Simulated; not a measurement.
`CB[SiH](C)F` → `BC` + `C[Si]F`  (silylene formation by 1,1-elimination)

Calculated with an electronic-structure code (gas phase, PBE0-D4/def2-TZVP geometries, no zero-point term in ΔE). CCSD(T)/CBS is the MP2 limit (def2-TZVPP, def2-QZVPP) plus CCSD(T) − MP2 in def2-TZVPP, frozen cores. This one scheme is used for every species. DFT in def2-TZVPP. B3LYP here is the variant with VWN-RPA as its local correlation; programs differ in this. One conformer a species, not always the lowest.

| level | ΔE (eV) |
| --- | --- |
| r2SCAN-D4 | 1.96 |
| B3LYP-D4 | 1.71 |
| ωB97X-V | 1.87 |
| HF/def2-QZVPP | 1.61 |

Task: What does CCSD(T)/CBS give? (Estimate.)

Result: Computed: +1.77 eV. The listed levels differ from it by 0.19, -0.06, 0.10, -0.16 eV.

Largest T1 diagnostic among the species: 0.014.

In def2-TZVPP, CCSD(T) changes the Hartree–Fock value by +0.11 eV (the triples alone add +0.02 eV) and MP2 changes it by +0.21 eV. The D4 term adds +0.14 eV with B3LYP and +0.08 eV with PBE0; it sums over pairs of atoms, weighted by their polarisabilities, and B3LYP, whose exchange is more repulsive, gets the larger term.

CCSD(T)/CBS has its own doubt, a few kJ/mol and more with outer-core shells, so smaller differences from it don't rank the levels.

Wall times of runs on species here: CCSD(T)/def2-QZVPP single point (2 runs), 6.5 s to 2 min each. They ran on 2 to 4 threads of Arm Neoverse N1 (where recorded), plus one NVIDIA H100 GPU for one of the runs. Some shared hosts and GPUs; development build.
